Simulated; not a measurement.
Li2+, 1 electrons, occupied as 1s1 (the NIST ground configuration).

Method: Dirac Kohn-Sham, PBE, spin-unpolarised, spherical densities, finite nucleus; Fermi nuclear charge, rms radius 2.444 fm; computed with a radial shooting solver on a logarithmic mesh with Libxc functionals.

Energy parts (hartree):
| part | energy |
|---|---|
| total | -4.34457 |
| kinetic | 4.33008 |
| electron-nucleus | -8.82753 |
| Hartree | 0.91344 |
| exchange-correlation | -0.76056 |

Orbitals (lengths in bohr, moments of r in powers of bohr):
\begin{tabular}{lrrrr}
orbital & occ. & eigenvalue (hartree) & <r^4> & small-component weight \\ \hline
1s1/2 & 1 & -3.63529 & 0.3278 & 1.15e-04 \\
\end{tabular}

The highest occupied level is 1s1/2 at -98.921 eV. The electron density at the nucleus is 8.417 e/bohr^3. For comparison, the ionisation energy in NIST's Atomic Spectra Database is 122.45 eV (theoretical). In exact Kohn-Sham theory the highest level is minus the ionisation energy, but local and semilocal functionals leave it too shallow, through self-interaction and a potential that decays too fast; potentials with the right tail come closer. Summed over all electrons, <r^2> = 0.3569 bohr^2, which gives a Langevin (diamagnetic) susceptibility term of -0.283 x 10^-6 cm^3/mol.

Run on one thread of a shared host, so times are rough (Intel(R) Xeon(R) Platinum 8259CL CPU @ 2.50GHz): 0.05 s of CPU time, 0.05 s wall, 13 iterations on 2189 mesh points.

Beside tabulated values, note that spin-unpolarised runs miss the spin-polarisation part of the exchange energy of open shells.
